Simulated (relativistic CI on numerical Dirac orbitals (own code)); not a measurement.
Line list: Electric-dipole lines, Fr⁷⁷⁺

Calculated at this level of theory: Dirac-Coulomb-Breit CI, separate exchange-only KLI orbitals for each configuration, a model potential for QED, unscaled Slater integrals (own radial code, finite nucleus).

Configurations in the expansion (outside the closed core 1s2): 2s2 2p6, 2s2 2p5 3s, 2s2 2p5 3p, 2s2 2p5 3d, 2s 2p6 3s, 2s 2p6 3p, 2s 2p6 3d, 2s2 2p5 4s, 2s2 2p5 4p, 2s2 2p5 4d, 2s2 2p5 4f, 2s2 2p4 3s2, 2s2 2p4 3s 3p, 2s2 2p4 3s 3d, 2s2 2p4 3p2, 2s 2p6 4s. Levels of other configurations are missing.

```tsv
λ vac (Å)	Lower	Upper	A (s⁻¹)	E lower (eV)	E upper (eV)
0.7266	2s2 2p6 1S_0 [1]	2s2 2p5 4d 1P°_1 [53]	2.02e+15	0.0	17063.8
0.7869	2s2 2p6 1S_0 [1]	2s2 2p5 3d 3D°_1 [29]	3.48e+15	0.0	15756.5
0.9545	2s2 2p6 1S_0 [1]	2s2 2p5 3d 1P°_1 [17]	5.58e+15	0.0	12989.3
2.3644	2s2 2p5 3p 3D_2 [5]	2s2 2p5 4d 3F°_3 [47]	1.93e+14	11722.2	16965.9
2.7562	2s2 2p5 3p 1P_1 [7]	2s2 2p5 4d 1D°_2 [51]	1.64e+14	12548.8	17047.2
2.7563	2s2 2p5 3p 3D_2 [26]	2s2 2p5 4d 3F°_3 [71]	2.58e+14	15527.6	20025.8
2.7578	2s2 2p5 3p 3D_3 [6]	2s2 2p5 4d 3F°_4 [50]	2.58e+14	12547.9	17043.5
2.7633	2s2 2p5 3p 3P_2 [8]	2s2 2p5 4d 3D°_3 [52]	2.07e+14	12564.7	17051.5
2.8555	2s2 2p5 3d 3P°_0 [10]	2s2 2p5 4f 3D_1 [55]	2.61e+14	12744.2	17086.1
2.8589	2s2 2p5 3d 3F°_2 [28]	2s2 2p5 4f 3G_3 [72]	5.11e+14	15729.6	20066.4
2.8600	2s2 2p5 3d 3F°_3 [11]	2s2 2p5 4f 3F_3 [57]	1.03e+14	12754.6	17089.7
2.8617	2s2 2p5 3d 3P°_1 [12]	2s2 2p5 4f 3F_2 [56]	3.14e+14	12756.2	17088.8
2.8628	2s2 2p5 3d 3F°_3 [11]	2s2 2p5 4f 3G_4 [54]	5.10e+14	12754.6	17085.5
2.8634	2s2 2p5 3d 3P°_1 [12]	2s2 2p5 4f 3D_1 [55]	2.52e+14	12756.2	17086.1
2.8676	2s2 2p5 3d 3D°_2 [13]	2s2 2p5 4f 3F_3 [57]	4.05e+14	12766.1	17089.7
2.8682	2s2 2p5 3d 3D°_2 [13]	2s2 2p5 4f 3F_2 [56]	1.85e+14	12766.1	17088.8
2.8760	2s2 2p5 3d 3D°_1 [29]	2s2 2p5 4f 3F_2 [73]	4.57e+14	15756.5	20067.5
2.9608	2s2 2p5 3d 3F°_4 [14]	2s2 2p5 4f 3G_5 [58]	5.24e+14	12933.5	17121.1
2.9623	2s2 2p5 3d 3P°_2 [30]	2s2 2p5 4f 3D_3 [77]	4.98e+14	15917.3	20102.7
2.9649	2s2 2p5 3d 3F°_3 [31]	2s2 2p5 4f 3G_4 [76]	5.23e+14	15920.8	20102.5
2.9650	2s2 2p5 3d 1D°_2 [15]	2s2 2p5 4f 1F_3 [60]	4.32e+14	12943.1	17124.7
2.9730	2s2 2p5 3d 3D°_3 [16]	2s2 2p5 4f 3F_4 [61]	4.64e+14	12955.2	17125.5
2.9987	2s2 2p5 3d 1P°_1 [17]	2s2 2p5 4f 1D_2 [59]	4.24e+14	12989.3	17123.9
3.1621	2s2 2p5 3p 3D_3 [6]	2s2 2p5 4s 3P°_2 [36]	7.88e+13	12547.9	16468.7
3.4323	2s2 2p5 3p 3D_3 [6]	2s 2p6 3p 3P°_2 [32]	8.37e+13	12547.9	16160.2
3.4408	2s2 2p5 3s 3P°_2 [2]	2s 2p6 3s 3S_1 [22]	9.23e+13	11526.5	15129.9
11.942	2s2 2p5 3s 3P°_2 [2]	2s2 2p5 3p 3P_2 [8]	4.27e+12	11526.5	12564.7
12.010	2s2 2p5 3p 3D_2 [5]	2s2 2p5 3d 3F°_3 [11]	5.89e+12	11722.2	12754.6
12.068	2s2 2p5 3s 1P°_1 [3]	2s2 2p5 3p 3P_2 [8]	4.12e+12	11537.3	12564.7
12.139	2s2 2p5 3s 3P°_2 [2]	2s2 2p5 3p 3D_3 [6]	8.07e+12	11526.5	12547.9
```

Terms are leading LS components. Brackets give the number of a level in order of energy, since labels repeat. The list gives strong lines, with weight on those to low levels, without lines whose two gauges differ by over a factor of 2.5, among the lowest 77 of 231 levels, so that lines to higher ones, which can be the strongest, are missing. Levels whose partners in the same complex of configurations lie outside the list can be far off, and so can their lines. Rates are taken at the computed energies, electric ones in the length gauge.

At this charge energies of transitions that change n are usually good to better than 1 %, and those within a shell (Δn = 0) to a few per cent.

LS names give the leading component of a level, which can be under half, so a name can repeat, a term be missing and a line seem to break the LS rules.

The calculation behind this took 0.46 s of wall time on one thread (processor not recorded).
